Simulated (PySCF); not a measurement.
## Md⁶⁴⁺: ionisation energy

Md⁶⁴⁺ [Kr] 4d1 (2D) → Md⁶⁵⁺ [Kr] (1S), as a difference of total energies. Calculation: PySCF 2.14, in an even-tempered Gaussian basis (18 s from 10 bohr⁻², ratio 2.5; 14 p from 14 bohr⁻², ratio 2.5; 8 d from 14 bohr⁻², ratio 2.5; 4 f from 55 bohr⁻², ratio 2.7; 3 g from 82 bohr⁻², ratio 2.7); the spin-free X2C one-electron Hamiltonian (Gaussian nucleus). The calculations carry no spin-orbit coupling.

```
 method  ionisation energy (eV)
    UHF                  4315.0
   MN15                  4323.9
r2SCANh                  4317.3
```

Breit and QED terms and the two-electron picture change are absent.

The reference lies between the lowest fine-structure levels, while these numbers refer to the centres of the terms.

For comparison: 4371 ± 24 eV (theoretical estimate listed by NIST; NIST Atomic Spectra Database, ionization energies).
